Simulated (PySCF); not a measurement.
The PySCF input for a C5H5+ ring cation with one carbon bare of hydrogen, run as a closed-shell singlet, which may not be its ground state:
```python
from pyscf import gto, scf

mol = gto.Mole()
mol.atom = '''
    C     0.50074537    0.81819175   -0.32988210
    C    -0.70586189    1.17009358   -0.08873302
    C    -1.00965129   -0.27913191    0.33848979
    C     0.26297918   -1.10749204    0.19311027
    C     1.27133515   -0.33588026   -0.26240290
    H    -1.35970528    2.01262902   -0.11341136
    H    -1.34874892   -0.27046700    1.37881688
    H    -1.80242205   -0.67186881   -0.30541626
    H     0.29282264   -2.15544713    0.43482971
    H     2.30077447   -0.50953277   -0.49831117
'''
mol.basis = 'lanl2dz'
mol.charge = 1
mol.verbose = 4
mol.build()

mf = scf.RHF(mol)
mf = mf.density_fit(auxbasis='def2-universal-jkfit')
mf.kernel()
```

Q: What is the computed number of basis functions (DF-HF/LANL2DZ in PySCF)?

A: 55

Q: What Mulliken (on the basis functions themselves) charges in atom order does DF-HF/LANL2DZ give?

A: C1 0.43, C2 -0.21, C3 -0.46, C4 -0.11, C5 -0.25, H6 0.36, H7 0.30, H8 0.30, H9 0.31, H10 0.33

Q: Predict the total energy from DF-HF/LANL2DZ.

A: -191.764790 Ha

Q: Predict the nuclear repulsion energy from DF-HF/LANL2DZ.

A: 150.7633 Eh

Q: Predict the HOMO energy from DF-HF/LANL2DZ.

A: -15.45 eV

Q: Predict the HOMO-LUMO gap from DF-HF/LANL2DZ.

A: 10.64 eV
